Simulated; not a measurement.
Results of a calculation; reference values are marked as such.
All-electron atom: Md+ in [Rn] 5f13 7s1. Code: a radial shooting solver on a logarithmic mesh with Libxc functionals. Model: Dirac Kohn-Sham, B86b exchange with PBE correlation, spin-unpolarised, spherical densities, finite nucleus; open shells are shared between the two j in proportion to 2j + 1; Fermi nuclear charge, rms radius 5.89 fm (estimated from 0.836 A^(1/3) + 0.57 fm).

Normalised radial functions P(r) = r R(r) (large component), r in bohr:

r,6p1/2,7s1/2
0.001546,0.0277,0.0359
0.002518,0.0428,0.0434
0.004135,0.0675,0.0469
0.006736,0.1051,0.0396
0.01097,0.1548,0.0134
0.01788,0.1947,-0.0324
0.02912,0.1576,-0.0680
0.04744,-0.0370,-0.0285
0.07728,-0.2615,0.0792
0.1259,-0.0526,0.0414
0.2051,0.3715,-0.1295
0.3341,-0.1634,0.0625
0.5443,-0.4390,0.1252
0.8867,0.6790,-0.2696
1.444,0.9269,-0.0272
2.353,0.3234,0.5355
3.833,0.0331,0.5378
6.245,0.0006,0.1723
10.17,0.0000,0.0128

6p1/2: eigenvalue -44.382 eV, 4 radial nodes at r = 0.0443, 0.132, 0.305, 0.675 bohr, <r> = 1.37 bohr, 90 % of the charge inside 1.99 bohr. 7s1/2: eigenvalue -9.699 eV, 6 radial nodes at r = 0.0129, 0.0543, 0.140, 0.304, 0.635, 1.48 bohr, <r> = 3.45 bohr, 90 % of the charge inside 5.03 bohr.

Timing: the run behind this needed 0.26 s on one thread (processor not recorded).
